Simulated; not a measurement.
Reactions of C₃H₁₀B₂ (`CBCBC`).

Isolated molecules relaxed with PBE0-D4/def2-TZVP; ΔE leaves out vibrations. CCSD(T)/CBS is the MP2 limit (def2-TZVPP, def2-QZVPP) plus CCSD(T) − MP2 in def2-TZVPP, frozen cores. This one scheme is used for every species. DFT in def2-TZVPP. B3LYP here is the variant with VWN-RPA as its local correlation; programs differ in this. Triplets are unrestricted, without spin–orbit coupling. One conformer a species, not always the lowest.

```tsv
reaction	MP2/CBS(def2) (kJ/mol)	B2PLYP (kJ/mol)	B3LYP-D4 (kJ/mol)	CCSD(T)/CBS(def2) (kJ/mol)
`CBCBC` + `NC[SiH3]` → `CBNC[SiH3]` + `CBC`	-129	-134	-134	-129
`CBCBC` + `O[SiH](O)F` → `CBO[SiH](O)F` + `CBC`	-115	-124	-123	-118
`CBCBC` + H₂O → `CBO` + `CBC`	-120	-134	-130	-122
`CBCBC` → `BCBC` + `[CH2]` (triplet)	501	479	481	488
`CBCBC` → `CBBC` + `[CH2]` (triplet)	539	508	508	520
`CBCBC` + H₂O → `CBCO` + `BC`	140	120	119	131
```

Largest T1 diagnostic: 0.012, for `CBO`.

Wall times of runs on species here: PBE0-D4/def2-TZVP vibrational analysis (11 runs), 0.8 s to 3.3 min each. They ran on 2 to 4 threads of various AMD EPYC, Arm Neoverse and Intel Xeon processors (where recorded). Some shared hosts; development build.
